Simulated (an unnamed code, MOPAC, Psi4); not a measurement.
Molecule: hydrogen fluoride with 1 H2O, H$_{3}$OF (charge 0, singlet). SMILES: F.O
Coordinates optimised at B3LYP-D3(BJ)/def2-TZVP (unnamed code):
```
O
H 1 0.9637
H 1 0.9637 2 106.39
H 1 1.6905 2 113.90 3 -126.31
F 4 0.9446 3 154.89 1 171.74
```
Charge 0, spin multiplicity 1.

Quantity: size of the dipole moment, in D. Terms: no spin-orbit coupling; 6-311+G** with 5d; 6-31G* and kin with 6d, 5d where marked; non-relativistic; LANL2DZ all-electron up to Ne; no dispersion term unless named. Ab initio and DFT rows: single points at B3LYP-D3(BJ) geometries (unnamed code). Semi-empirical rows: dipoles at the shared geometry.

```tsv
level	program	size of the dipole moment (D)
AM1	MOPAC	3.67
PBE/STO-3G	unnamed code	3.54
BLYP/6-31G*	unnamed code	4.39
B3LYP/LANL2DZ	unnamed code	5.15
B3LYP/6-31G*	unnamed code	4.45
B3LYP/6-31+G*	unnamed code	4.57
B3LYP/cc-pVDZ	unnamed code	4.29
PBE0/6-311+G**	unnamed code	4.48
wB97X-D/6-31G*	Psi4	4.50
wB97X-D/6-311+G**	Psi4	4.50
```

No value to compare with is used here. The 10 habitual levels span 3.54 (PBE/STO-3G) to 5.15 D (B3LYP/LANL2DZ).

The levels are drawn from those run, B3LYP/6-31G* more often than the rest, none by its result; left out are runs that failed, that the program found above a lower state of the same kind, or whose <S^2> lies over 0.5 above the pure value.
